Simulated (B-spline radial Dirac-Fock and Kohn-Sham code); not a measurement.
# Ionisation energies of thorium ions, computed and tabulated

These are calculated numbers from a radial atomic solver; the model is Dirac-Fock energy differences between relaxed states, corrected for Breit and QED terms. Each value is the difference of the configuration-average energies of two neighbouring ions in their tabulated ground configurations. Electron correlation is not included. NIST's values refer to the lowest levels; many for high charge states are themselves semi-empirical or theoretical. Where a p, d or f shell is open in either ion the computed value averages over both j values and all terms, while the table refers to the lowest levels; that difference holds spin-orbit splitting (largest in heavy or highly charged ions), term energies where several electrons share open shells, and correlation, and it can reach 10 % or more.

```tsv
ion	configuration	computed (eV)	NIST (eV)	kind	NIST − computed (eV)
Th¹⁸⁺	[Xe] 4f14 5d4	418.9	424 ± 3	theoretical	+5.06
Th¹⁹⁺	[Xe] 4f14 5d3	446.2	451 ± 4	theoretical	+4.77
Th²⁰⁺	[Xe] 4f14 5d2	473.9	480 ± 4	theoretical	+6.05
Th²¹⁺	[Xe] 4f14 5d1	502.1	508 ± 4	theoretical	+5.91
Th²²⁺	[Xe] 4f14	650.2	650 ± 40	theoretical	-0.24
Th²³⁺	[Kr] 4d10 4f14 5s2 5p5	681.4	680 ± 30	theoretical	-1.41
Th²⁴⁺	[Kr] 4d10 4f14 5s2 5p4	712.9	720 ± 40	theoretical	+7.08
Th²⁵⁺	[Kr] 4d10 4f14 5s2 5p3	744.8	750 ± 40	theoretical	+5.22
Th²⁶⁺	[Kr] 4d10 4f14 5s2 5p2	777.0	830 ± 40	theoretical	+53.03
Th²⁷⁺	[Kr] 4d10 4f14 5s2 5p1	809.5	870 ± 40	theoretical	+60.50
Th²⁸⁺	[Kr] 4d10 4f14 5s2	941.3	970 ± 50	theoretical	+28.66
Th²⁹⁺	[Kr] 4d10 4f14 5s1	978.4	1010 ± 50	theoretical	+31.60
Th³⁰⁺	[Kr] 4d10 4f14	1157.4	1090 ± 50	theoretical	-67.36
Th³¹⁺	[Kr] 4d10 4f13	1218.1	1160 ± 60	theoretical	-58.09
```

Problem. Where in this range is the largest relative jump, and why?

Solution. From Th²¹⁺ (502.1 eV) to Th²²⁺ (650.2 eV), a factor of 1.30. The configuration goes from [Xe] 4f14 5d1 to [Xe] 4f14, so the next electron comes out of a deeper subshell.
